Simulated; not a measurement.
Reactions of C$_{3}$H$_{7}$BS (`BC(=C)SC`).

Gas-phase electronic energies from the program, PBE0-D4/def2-TZVP geometries. CCSD(T)/CBS is the MP2 limit (def2-TZVPP, def2-QZVPP) plus CCSD(T) − MP2 in def2-TZVPP, frozen cores. This one scheme is used for every species. For Ge outer-core shells are correlated without core-valence functions, which leaves a few kJ/mol of doubt a bond. Scalar relativity is left out up to krypton. One conformer a species, not always the lowest.

| reaction | HF/CBS(def2) (kJ/mol) | MP2/CBS(def2) (kJ/mol) | CCSD(T)/CBS(def2) (kJ/mol) |
| --- | --- | --- | --- |
| `BC(=C)SC` + `C=CNC` → `BN(C)C=C` + `C=CSC` | -130 | -138 | -137 |
| `BC(=C)SC` + `O[SiH](O)[SiH3]` → `CO[SiH](O)[SiH3]` + `BC(=C)S` | 30 | 56 | 48 |
| `BC(=C)SC` + `C1N[SiH2]1` → `BC(=C)N1C[SiH2]1` + CH₃SH | -11 | 3 | 1 |
| `BC(=C)SC` + H₂O → `C=C(O)SC` + BH₃ | 73 | 99 | 94 |
| `BC(=C)SC` + `N=C=O` → `BN=C=O` + `C=CSC` | -105 | -85 | -84 |
| `BC(=C)SC` + `OB[SiH3]` → `BOB[SiH3]` + `C=CSC` | -107 | -81 | -82 |
| `BC(=C)SC` + `[SiH3][SiH3]` → `BC(=C)[SiH2][SiH3]` + CH₃SH | -38 | -25 | -27 |
| `BC(=C)SC` + `FBB(F)F` → `BB(F)BF` + `C=C(F)SC` | 284 | 303 | 288 |
| `BC(=C)SC` + `[SH][Ge][SH]` → `C[S][Ge][SH]` + `BC(=C)S` | 3 | 2 | 3 |
| `BC(=C)SC` + `O[BH][AlH2]` → `[BH2][AlH][BH]O` + `C=CSC` | 48 | 62 | 52 |

Largest T1 diagnostic: 0.018, for `N=C=O`.

Wall-clock times of runs on species here (3 to 14 atoms): PBE0-D4/def2-TZVPP single point (26 runs), 0.2 to 5.5 s each on 2 to 4 threads; PBE0-D4/def2-TZVP vibrational analysis (20 runs), 0.8 s to 4.1 min each on 2 to 4 threads, plus one NVIDIA H100 GPU for one of the runs. They ran on various AMD EPYC, Arm Neoverse and Intel Xeon processors (where recorded). Some hosts and some GPUs were shared, and the program was a development build.
